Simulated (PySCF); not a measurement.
C₂H₄OSe, SMILES C1OC[Se]1.

The structure is a stationary point at PBE-D3(BJ)/def2-SVP. The structure was generated by enumeration, and PubChem lists no compound with its InChIKey, so it may never have been made.

Two levels are set side by side: PBE/def2-TZVP (PySCF) and PBE0/def2-TZVP (PySCF). Same geometry, gas phase. Differences are taken from unrounded values.

```
quantity                      PBE0
---------------------------  -----
orbital gap (eV)              5.26
highest occupied level (eV)  -6.39
lowest empty level (eV)      -1.13
dipole moment (D)             0.12
mean polarisability (bohr³)   51.6
```

Q: What does PBE give, and how far is it from PBE0? (The exact figures need the calculation; the answer reports its results.)

A: 
```csv
quantity,PBE,PBE minus PBE0
orbital gap (eV),3.13,-2.13
highest occupied level (eV),-5.19,1.19
lowest empty level (eV),-2.07,-0.94
dipole moment (D),0.14,0.02
mean polarisability (bohr³),52.8,1.2
```

Without exact exchange PBE keeps part of each electron's self-repulsion, which lifts occupied levels and narrows the gap. Differences between two approximate levels are no errors against the true value.

Rough cost on one machine, each run with all the roots and properties that it gave: PBE0 against PBE within a factor of 2.
